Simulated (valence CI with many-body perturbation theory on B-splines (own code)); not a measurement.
**Cf LXVI: electric-dipole lines**

Computed by configuration interaction combined with many-body perturbation theory (CI+MBPT): five valence electrons over a frozen Dirac-Fock core [Ar] 3d10, radial functions for each j: 11 s, 11 p, 10 d, 8 f, 5 g, 2 h, with the one-electron correlation potential Σ1, the two-electron term Σ2, the three-electron term Σ3, Breit, model QED; selected CI, second order for the rest, scaled by the run's own slope (own B-spline code, finite nucleus).

No measured spectrum was set against this ion. As an estimate, large intervals hold to a few tenths of a per cent, small ones and those within an open d or f shell to about a per cent. Among the levels kept, up to 2100 cm⁻¹ of a level comes from second order outside the variational space, and about a tenth of that is noise between levels of different J, which matters for small intervals.

Lines 151 to 200 of 526 in falling wavelength, among levels below 100.97 Ry, chosen from the strongest by gf and those to the six lowest levels. Wavelengths and rates use the calculated energies. Electric multipoles are in the length gauge, E1 and E2 with the static RPA response of the core. Weak lines are less certain than strong ones. Lines between different terms over intervals too small for the method are left out, as are lines whose strength nearly cancels. Where a level lies close to another of its J and parity, the split of strength between their lines is uncertain. The highest levels of a list are the least certain.

Levels are named by their leading jj configuration (3d3/2^4 stands for four electrons in 3d with j = 3/2), which in mixed levels can hold well under half, so a name can repeat and another be missing. Letters in brackets count levels of one name in rising energy.

| λ vac (nm) | Upper | Lower | A (s⁻¹) | S (a.u.) with core polarisation | S without |
| --- | --- | --- | --- | --- | --- |
| 4.118 | (4s^2 4p1/2 4d3/2 4f7/2) J=9/2 [b] | (4s^2 4p1/2 4p3/2 4f5/2) J=7/2 [b] | 1.25e+11 | 4.31e-02 | 4.48e-02 |
| 4.117 | (4s 4p1/2^2 4p3/2 4f7/2) J=3/2 | (4s 4p1/2^2 4p3/2 4d5/2) J=3/2 [a] | 2.25e+11 | 3.10e-02 | 3.22e-02 |
| 4.108 | (4s^2 4p1/2 4d3/2 4f5/2) J=5/2 [b] | (4s^2 4p1/2 4d3/2 4d5/2) J=5/2 | 8.41e+10 | 1.73e-02 | 1.80e-02 |
| 4.103 | (4s 4p1/2^2 4p3/2 4f7/2) J=5/2 [a] | (4s 4p1/2^2 4p3/2 4d5/2) J=5/2 [a] | 1.56e+11 | 3.20e-02 | 3.32e-02 |
| 4.102 | (4s^2 4p1/2 4d3/2 4f7/2) J=9/2 [b] | (4s^2 4p1/2 4p3/2 4f5/2) J=7/2 [a] | 2.14e+11 | 7.28e-02 | 7.57e-02 |
| 4.075 | (4s^2 4p1/2 4p3/2 4f7/2) J=11/2 | (4s^2 4p1/2 4p3/2 4d5/2) J=9/2 | 5.33e+11 | 2.14e-01 | 2.22e-01 |
| 4.059 | (4s^2 4p1/2 4p3/2 4f7/2) J=9/2 [b] | (4s^2 4p1/2 4p3/2 4d5/2) J=9/2 | 1.80e+11 | 5.93e-02 | 6.17e-02 |
| 4.050 | (4s 4p1/2^2 4p3/2 4f7/2) J=11/2 | (4s 4p1/2^2 4p3/2 4d5/2) J=9/2 | 4.93e+11 | 1.94e-01 | 2.01e-01 |
| 4.038 | (4s^2 4p1/2 4p3/2 4f7/2) J=9/2 [a] | (4s^2 4p1/2 4p3/2 4d5/2) J=7/2 [a] | 6.15e+11 | 2.00e-01 | 2.08e-01 |
| 4.015 | (4s^2 4p1/2 4p3/2 4f7/2) J=5/2 [b] | (4s^2 4p1/2 4p3/2 4d5/2) J=5/2 [a] | 2.59e+11 | 4.96e-02 | 5.16e-02 |
| 4.005 | (4s 4p1/2^2 4p3/2 4f7/2) J=9/2 [b] | (4s 4p1/2^2 4p3/2 4d5/2) J=7/2 [a] | 1.71e+11 | 5.42e-02 | 5.64e-02 |
| 3.994 | (4s^2 4p1/2 4p3/2 4f7/2) J=7/2 [b] | (4s^2 4p1/2 4p3/2 4d5/2) J=7/2 [a] | 6.08e+10 | 1.53e-02 | 1.59e-02 |
| 3.986 | (4s 4p1/2^2 4p3/2 4f7/2) J=9/2 [a] | (4s 4p1/2^2 4p3/2 4d5/2) J=9/2 | 1.71e+11 | 5.35e-02 | 5.57e-02 |
| 3.959 | (4s^2 4p1/2 4p3/2 4f7/2) J=3/2 | (4s^2 4p1/2 4p3/2 4d5/2) J=3/2 [a] | 2.52e+11 | 3.09e-02 | 3.21e-02 |
| 3.957 | (4s^2 4p1/2 4p3/2 4f7/2) J=7/2 [c] | (4s^2 4p1/2 4p3/2 4d5/2) J=7/2 [a] | 9.80e+10 | 2.40e-02 | 2.49e-02 |
| 3.943 | (4s^2 4p1/2 4p3/2 4f7/2) J=9/2 [b] | (4s^2 4p1/2 4p3/2 4d5/2) J=7/2 [a] | 4.79e+10 | 1.45e-02 | 1.51e-02 |
| 3.927 | (4s 4p1/2^2 4p3/2 4f7/2) J=7/2 [c] | (4s 4p1/2^2 4p3/2 4d5/2) J=5/2 [a] | 5.88e+10 | 1.40e-02 | 1.46e-02 |
| 3.866 | (4s^2 4p1/2 4p3/2 4d5/2) J=7/2 [a] | (4s^2 4p1/2 4p3/2^2) J=5/2 | 2.53e+09 | 5.77e-04 | 6.01e-04 |
| 3.865 | (4s^2 4p1/2 4p3/2 4d5/2) J=3/2 [a] | (4s^2 4p1/2 4p3/2^2) J=1/2 | 6.51e+09 | 7.42e-04 | 7.73e-04 |
| 3.854 | (4s 4p1/2^2 4p3/2 4f7/2) J=5/2 [b] | (4s 4p1/2^2 4p3/2 4d5/2) J=5/2 [a] | 1.29e+11 | 2.19e-02 | 2.27e-02 |
| 3.837 | (4s 4p1/2^2 4d3/2 4d5/2) J=7/2 [b] | (4s 4p1/2^2 4p3/2 4d3/2) J=5/2 [b] | 2.25e+11 | 5.02e-02 | 5.23e-02 |
| 3.836 | (4s 4p1/2^2 4d5/2^2) J=5/2 | (4s 4p1/2^2 4p3/2 4d5/2) J=3/2 [b] | 4.70e+11 | 7.85e-02 | 8.17e-02 |
| 3.833 | (4s 4p1/2^2 4p3/2 4d5/2) J=3/2 [a] | (4s 4p1/2^2 4p3/2^2) J=3/2 | 3.48e+11 | 3.86e-02 | 4.02e-02 |
| 3.799 | (4s 4p1/2^2 4d3/2 4d5/2) J=5/2 [b] | (4s 4p1/2^2 4p3/2 4d3/2) J=5/2 [b] | 2.04e+11 | 3.32e-02 | 3.45e-02 |
| 3.784 | (4s 4p1/2^2 4d3/2 4d5/2) J=3/2 [b] | (4s 4p1/2^2 4p3/2 4d3/2) J=1/2 [b] | 1.25e+11 | 1.33e-02 | 1.39e-02 |
| 3.781 | (4s 4p1/2^2 4d5/2^2) J=9/2 | (4s 4p1/2^2 4p3/2 4d5/2) J=7/2 [b] | 5.77e+11 | 1.54e-01 | 1.60e-01 |
| 3.767 | (4s 4p1/2^2 4d5/2^2) J=3/2 | (4s 4p1/2^2 4p3/2 4d5/2) J=5/2 [b] | 2.52e+11 | 2.66e-02 | 2.77e-02 |
| 3.764 | (4s^2 4p3/2^2 4d5/2) J=1/2 | (4s^2 4p3/2^3) J=3/2 | 4.54e+11 | 2.39e-02 | 2.49e-02 |
| 3.762 | (4s^2 4p1/2 4d5/2^2) J=3/2 | (4s^2 4p1/2 4p3/2 4d5/2) J=1/2 | 7.12e+11 | 7.49e-02 | 7.80e-02 |
| 3.760 | (4s 4p1/2^2 4d5/2^2) J=7/2 | (4s 4p1/2^2 4p3/2 4d5/2) J=5/2 [b] | 1.62e+12 | 3.39e-01 | 3.53e-01 |
| 3.748 | (4s^2 4p1/2 4d3/2 4d5/2) J=7/2 | (4s^2 4p1/2 4p3/2 4d3/2) J=7/2 | 2.35e+11 | 4.90e-02 | 5.10e-02 |
| 3.746 | (4s 4p1/2^2 4d3/2 4d5/2) J=7/2 [a] | (4s 4p1/2^2 4p3/2 4d3/2) J=7/2 | 1.30e+11 | 2.70e-02 | 2.81e-02 |
| 3.743 | (4s^2 4p1/2 4p3/2 4d5/2) J=3/2 [a] | (4s^2 4p1/2 4p3/2^2) J=5/2 | 7.64e+10 | 7.91e-03 | 8.25e-03 |
| 3.740 | (4s 4p1/2 4p3/2^2 4d5/2) J=1/2 | (4s 4p1/2 4p3/2^3) J=3/2 [a] | 3.90e+11 | 2.02e-02 | 2.10e-02 |
| 3.740 | (4s^2 4p1/2 4d5/2^2) J=3/2 | (4s^2 4p1/2 4p3/2 4d5/2) J=3/2 [b] | 1.17e+11 | 1.21e-02 | 1.26e-02 |
| 3.734 | (4s^2 4p1/2 4d3/2 4f5/2) J=3/2 [a] | (4s^2 4p1/2 4d3/2^2) J=3/2 | 1.83e+11 | 1.88e-02 | 1.95e-02 |
| 3.729 | (4s^2 4p1/2 4d5/2^2) J=5/2 | (4s^2 4p1/2 4p3/2 4d5/2) J=3/2 [b] | 7.37e+11 | 1.13e-01 | 1.18e-01 |
| 3.726 | (4s 4p1/2^2 4d5/2^2) J=3/2 | (4s 4p1/2^2 4p3/2 4d5/2) J=3/2 [b] | 4.49e+11 | 4.59e-02 | 4.78e-02 |
| 3.725 | (4s^2 4p1/2 4d5/2^2) J=7/2 | (4s^2 4p1/2 4p3/2 4d5/2) J=7/2 [b] | 1.12e+11 | 2.29e-02 | 2.39e-02 |
| 3.717 | (4s^2 4p1/2 4p3/2 4f5/2) J=5/2 [b] | (4s^2 4p1/2 4p3/2 4d3/2) J=3/2 [b] | 1.30e+11 | 1.97e-02 | 2.05e-02 |
| 3.715 | (4s^2 4p1/2 4d3/2 4f5/2) J=7/2 [b] | (4s 4p1/2^2 4p3/2 4d5/2) J=5/2 [b] | 8.56e+10 | 1.73e-02 | 1.81e-02 |
| 3.713 | (4s^2 4p1/2 4p3/2 4f5/2) J=7/2 [a] | (4s^2 4p1/2 4p3/2 4d3/2) J=5/2 [b] | 6.08e+10 | 1.23e-02 | 1.28e-02 |
| 3.712 | (4s 4p1/2^2 4d3/2 4d5/2) J=5/2 [b] | (4s 4p1/2^2 4p3/2 4d3/2) J=3/2 [b] | 3.15e+11 | 4.78e-02 | 4.98e-02 |
| 3.711 | (4s^2 4p1/2 4p3/2 4f5/2) J=5/2 [a] | (4s^2 4p1/2 4p3/2 4d3/2) J=5/2 [b] | 1.04e+11 | 1.58e-02 | 1.64e-02 |
| 3.711 | (4s^2 4p1/2 4p3/2 4d5/2) J=5/2 [a] | (4s^2 4p1/2 4p3/2^2) J=5/2 | 4.73e+11 | 7.16e-02 | 7.46e-02 |
| 3.710 | (4s^2 4p1/2 4d5/2^2) J=9/2 | (4s^2 4p1/2 4p3/2 4d5/2) J=7/2 [b] | 1.86e+12 | 4.68e-01 | 4.87e-01 |
| 3.707 | (4s 4p1/2^2 4d5/2^2) J=5/2 | (4s 4p1/2^2 4p3/2 4d5/2) J=7/2 [b] | 8.46e+10 | 1.28e-02 | 1.33e-02 |
| 3.705 | (4s^2 4p1/2 4d3/2 4d5/2) J=9/2 | (4s^2 4p1/2 4p3/2 4d3/2) J=7/2 | 2.68e+11 | 6.72e-02 | 7.01e-02 |
| 3.705 | (4s 4p1/2^2 4d3/2 4d5/2) J=1/2 | (4s 4p1/2^2 4p3/2 4d3/2) J=1/2 [b] | 7.08e+11 | 3.55e-02 | 3.70e-02 |
| 3.698 | (4s^2 4p1/2 4d5/2^2) J=7/2 | (4s^2 4p1/2 4p3/2 4d5/2) J=5/2 [b] | 2.11e+12 | 4.21e-01 | 4.39e-01 |

A run of the calculation behind this took 4.5 min of wall time on one thread of Arm Neoverse V2. The host was shared, so the time is rough.
